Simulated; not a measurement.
Reactions of `[CH3][Sn]([F])([F])[Cl]`.

Isolated molecules relaxed with PBE0-D4/def2-TZVP; ΔE leaves out vibrations. CCSD(T)/CBS adds triple-zeta CCSD(T) − MP2 to the extrapolated MP2 energy (def2 sets, frozen cores). This one scheme is used for every species. Functionals use def2-TZVPP. def2 core potentials past Kr. For Br, I, Sn outer-core shells are correlated without core-valence functions, which leaves a few kJ/mol of doubt a bond. Scalar relativity is left out up to krypton. One conformer a species, not always the lowest.

```csv
reaction,CCSD(T)/CBS(def2) (eV)
`[CH3][Sn]([F])([F])[Cl]` + `Brc1ccc[nH]1` → `[F][Sn]([F])([Cl])[Br]` + `Cc1ccc[nH]1`,-1.12
`[CH3][Sn]([F])([F])[Cl]` + `C[SiH2]B[SiH3]` → `[CH3][Sn]([F])([F])[SiH3]` + `C[SiH2]BCl`,-0.55
`[CH3][Sn]([F])([F])[Cl]` + `C#N` → `[CH3][Sn]([F])([F])[C]#N` + HCl,0.81
`[CH3][Sn]([F])([F])[Cl]` + `N[SiH]([SiH3])Br` → `[CH3][Sn]([F])([F])[Br]` + `N[SiH]([SiH3])Cl`,?
`[CH3][Sn]([F])([F])[Cl]` + `CBBC` → `[CH3][Sn]([CH3])([F])[Cl]` + `CBBF`,-0.70
`[CH3][Sn]([F])([F])[Cl]` + `CB[SiH](O)I` → `[CH3][Sn]([F])([F])[I]` + `CB[SiH](O)Cl`,?
```

(1) Fill in the missing values. (An estimate is asked.)

Largest T1 diagnostic: 0.014, for `C#N`.

Results:

(1) The calculation gave: `[CH3][Sn]([F])([F])[Cl]` + `N[SiH]([SiH3])Br` → `[CH3][Sn]([F])([F])[Br]` + `N[SiH]([SiH3])Cl`: -0.16 eV; `[CH3][Sn]([F])([F])[Cl]` + `CB[SiH](O)I` → `[CH3][Sn]([F])([F])[I]` + `CB[SiH](O)Cl`: -0.28 eV.

Wall times of runs on species here (2 to 13 atoms): PBE0-D4/def2-TZVPP single point (19 runs), 0.2 to 11 s each on 2 to 4 threads; CCSD(T)/def2-TZVPP single point (19 runs), 0.25 s to 7 min each on 2 to 4 threads, plus one NVIDIA H100 GPU for 4 of the runs. They ran on various AMD EPYC, Arm Neoverse and Intel Xeon processors (where recorded). Some hosts and some GPUs were shared, so the times are rough. The program was a development build.
